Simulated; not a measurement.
A set of 12 reactions (redistribution), with CCSD(T)/CBS values in kJ/mol:

```json
{"reaction": "`[SiH3][CH2][GeH2][PH2]` + `OBS` → `PBS` + `[OH][GeH2][CH2][SiH3]`", "ΔE": "97.0"}
{"reaction": "`[NH2][AlH][BH]F` + `CC([SiH3])C=N` → `CC([SiH3])BF` + `N=[CH][AlH][NH2]`", "ΔE": "-69.5"}
{"reaction": "`BCBC` + `[NH2][SnH]([OH])[SH]` → `BCBS` + `[CH3][SnH]([NH2])[OH]`", "ΔE": "-13.7"}
{"reaction": "`C[Se][Ti]([F])([N](C)C)[N](C)C` + `NB(F)Cl` → `C[Se]B(F)Cl` + `C[N](C)[Ti]([NH2])([F])[N](C)C`", "ΔE": "107.6"}
{"reaction": "`C[O][AlH][F]` + `C=CO[SiH2]F` → `C=C[O][AlH][F]` + `CO[SiH2]F`", "ΔE": "-3.7"}
{"reaction": "`CO[SiH](F)O[SiH2]F` + `C=[Se]` → `CO[SiH](F)O[SiH3]` + `FC=[Se]`", "ΔE": "212.5"}
{"reaction": "`C[SiH2]F` + `[SiH3][SiH2]CC=S` → `C[SiH2]CC=S` + `F[SiH2][SiH3]`", "ΔE": "18.4"}
{"reaction": "`N[SiH](F)[SiH2]O` + `[AlH2][CH2]OCS` → `O[SiH2]OCS` + `N[SiH](F)[CH2][AlH2]`", "ΔE": "-278.9"}
{"reaction": "`C[O][Al]([OH])[SH]` + `C[S][Sn][O][SiH3]` → `C[O][Al]([OH])[O][SiH3]` + `C[S][Sn][SH]`", "ΔE": "-69.2"}
{"reaction": "`[NH2][AlH][BH]F` + `F[SiH]([SiH3])Cl` → `[NH2][AlH][SiH]([SiH3])Cl` + `FBF`", "ΔE": "-80.4"}
{"reaction": "`[F][Zn][CH2]Cl` + `NC(=O)[SiH2]Cl` → `[F][Zn][Cl]` + `NC(=O)[SiH2]CCl`", "ΔE": "-34.3"}
{"reaction": "`O[Si]1(F)C[SiH2]1` + `B[C](=C)[AlH2]` → `F[Si]1([AlH2])C[SiH2]1` + `BC(=C)O`", "ΔE": "98.9"}
```

Isolated molecules relaxed with PBE0-D4/def2-TZVP; ΔE leaves out vibrations. CBS: MP2 limit from def2 TZ/QZ plus the TZ coupled-cluster correction, frozen cores. This one scheme is used for every species. Functionals use def2-TZVPP. B3LYP here is the variant with VWN-RPA as its local correlation; programs differ in this. def2 core potentials past Kr. For Ge, Se, Sn, Ti outer-core shells are correlated without core-valence functions, which leaves a few kJ/mol of doubt a bond. Scalar relativity is left out up to krypton. Each species was taken in one conformer, which may not be the lowest. Close contacts that the SMILES don't draw, and that count in the energies: Al···F 2.03 Å in `N[SiH](F)[CH2][AlH2]`.

(1) Give the mean, mean absolute and largest difference (level minus CCSD(T)/CBS, kJ/mol) for: PBE-D4, PBE0-D4, B3LYP-D4, ωB97M-V, B2PLYP, PBE, PBE0, B3LYP, HF/def2-TZVPP, MP2/def2-TZVPP, CCSD/def2-TZVPP, MP2/def2-QZVPP, MP2/CBS(def2), CCSD/CBS(def2). (An estimate is asked.)

The largest T1 diagnostic in the set is 0.022, for `C[N](C)[Ti]([NH2])([F])[N](C)C` (customary mark 0.02).

CCSD(T)/CBS is a level of theory with its own doubt, and the functionals carry their triple-zeta basis error, so these figures describe this set and don't rank the functionals.

## Answers

(1) The calculation gave: 
```json
{"level": "PBE-D4", "mean": "-3.5", "mean absolute": "14.3", "largest": "-52.9"}
{"level": "PBE0-D4", "mean": "-2.6", "mean absolute": "8.8", "largest": "-30.9"}
{"level": "B3LYP-D4", "mean": "-0.1", "mean absolute": "6.0", "largest": "-16.3"}
{"level": "ωB97M-V", "mean": "-1.3", "mean absolute": "4.0", "largest": "-13.1"}
{"level": "B2PLYP", "mean": "0.8", "mean absolute": "3.6", "largest": "-10.4"}
{"level": "PBE", "mean": "-3.3", "mean absolute": "14.7", "largest": "-50.9"}
{"level": "PBE0", "mean": "-2.4", "mean absolute": "9.1", "largest": "-29.1"}
{"level": "B3LYP", "mean": "0.4", "mean absolute": "7.1", "largest": "21.9"}
{"level": "HF/def2-TZVPP", "mean": "3.6", "mean absolute": "10.4", "largest": "48.7"}
{"level": "MP2/def2-TZVPP", "mean": "0.6", "mean absolute": "5.6", "largest": "14.0"}
{"level": "CCSD/def2-TZVPP", "mean": "0.2", "mean absolute": "2.2", "largest": "8.7"}
{"level": "MP2/def2-QZVPP", "mean": "0.9", "mean absolute": "5.3", "largest": "15.6"}
{"level": "MP2/CBS(def2)", "mean": "1.3", "mean absolute": "5.2", "largest": "16.1"}
{"level": "CCSD/CBS(def2)", "mean": "0.8", "mean absolute": "2.8", "largest": "10.8"}
```

Wall times of runs on species here (3 to 25 atoms): PBE-D4/def2-TZVPP single point (47 runs), 0.55 to 13 s each on 2 to 11 threads, plus one NVIDIA H100 GPU for 7 of the runs; B3LYP-D4/def2-TZVPP single point (47 runs), 0.7 to 17 s each on 2 to 11 threads, plus one NVIDIA H100 GPU for 7 of the runs; wB97M-V/def2-TZVPP single point (47 runs), 2 to 36 s each on 2 to 11 threads, plus one NVIDIA H100 GPU for 7 of the runs; MP2/def2-QZVPP single point (42 runs), 3.4 to 74 s each on 2 to 11 threads, plus one NVIDIA H100 GPU for 7 of the runs; CCSD(T)/def2-QZVPP single point (3 runs), 21 to 46 s each on 2 to 4 threads, plus one NVIDIA H100 GPU for one of the runs; PBE0-D4/def2-TZVP vibrational analysis (28 runs), 11 s to 6.5 min each on 2 to 4 threads, plus one NVIDIA H100 GPU for one of the runs. They ran on various AMD EPYC, Arm Neoverse and Intel Xeon processors (where recorded). Some hosts and some GPUs were shared, and the program was a development build.
